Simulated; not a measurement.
Pu61+, configuration [Ar] 3d10 4s2 4p3.

Method: scalar-relativistic Kohn-Sham, BLYP, spin-polarised, spherical densities, finite nucleus; open shells are filled with parallel spins first (spin-orbit coupling, left out, can overturn this in heavy ions); Fermi nuclear charge, rms radius 5.8948 fm; computed with a radial shooting solver on a logarithmic mesh with Libxc functionals.

Energy parts (hartree):
total: -26420.0341
kinetic: 31846.2776
electron-nucleus: -62252.0241
Hartree: 4331.0383
exchange-correlation: -345.3259

Orbitals (lengths in bohr, moments of r in powers of bohr; <r^-3> diverges for s and p1/2):
orbital  occ.  eigenvalue (hartree)  <r^-3>  <1/r>
1s up       1             -4626.426       -  127.4
1s down     1             -4626.253       -  127.4
2s up       1             -981.1776       -  30.11
2s down     1             -981.0826       -  30.11
2p up       3             -833.3039   52280  24.87
2p down     3             -833.1629   52270  24.87
3s up       1             -343.5130       -  11.27
3s down     1             -343.3623       -  11.27
3p up       3             -302.1799   13340  9.813
3p down     3             -302.0098   13340  9.815
3d up       5             -268.8726    1463  9.081
3d down     5             -268.7160    1464  9.083
4s up       1             -167.6628       -  5.509
4s down     1             -166.9205       -  5.515
4p up       3             -152.1727    4731  4.960
4p down     0             -151.4245    4736  4.960
4d up       0             -138.8971   517.0  4.627
4d down     0             -138.1940   518.6  4.630
5s up       0             -98.96847       -  3.248
5s down     0             -98.92283       -  3.211

The highest occupied level is 4p up at -4140.8 eV. Spin moment in Bohr magnetons: 3. Summed over all electrons, <r^2> = 0.8827 bohr^2, which gives a Langevin (diamagnetic) susceptibility term of -0.699 x 10^-6 cm^3/mol.

Run time: the run behind this took 0.2 s on one thread (processor not recorded).
